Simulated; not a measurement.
Problem. All-electron atom: Db13+ in [Rn] 5f5 7p1 (not the ground configuration). Calculated with a radial shooting solver on a logarithmic mesh with Libxc functionals: scalar-relativistic Kohn-Sham, BLYP, spin-unpolarised, spherical densities, point nucleus. Some entries of the table are withheld. Estimate them.

| orbital | occ. | eigenvalue (hartree) | <r^2> (bohr^2) |
|---|---|---|---|
| 1s | 2 | -5978.056 | (1) |
| 2s | 2 | -1188.334 | 0.002557 |
| 2p | 6 | -929.3119 | 0.002516 |
| 3s | 2 | -320.1473 | 0.01651 |
| 3p | 6 | -250.4103 | 0.01901 |
| 3d | 10 | -202.9912 | 0.01607 |
| 4s | 2 | -95.38577 | 0.07421 |
| 4p | 6 | (2) | 0.09106 |
| 4d | 10 | -54.68607 | 0.09809 |
| 4f | 14 | -37.04807 | 0.09038 |
| 5s | 2 | -30.55429 | 0.2900 |
| 5p | 6 | -23.04461 | 0.3752 |
| 5d | 10 | -16.48315 | 0.4735 |
| 6s | 2 | (3) | (4) |
| 5f | 5 | -10.23196 | 0.6510 |
| 6p | 6 | -9.28422 | 1.444 |
| 7p | 1 | -5.07039 | 4.386 |

Solution. 
(1) 1s <r^2> (bohr^2): 0.0001740
(2) 4p eigenvalue (hartree): -72.76696
(3) 6s eigenvalue (hartree): -11.70491
(4) 6s <r^2> (bohr^2): 1.076

Cost: the calculation behind this needed 0.22 s of wall time on one thread (processor not recorded).
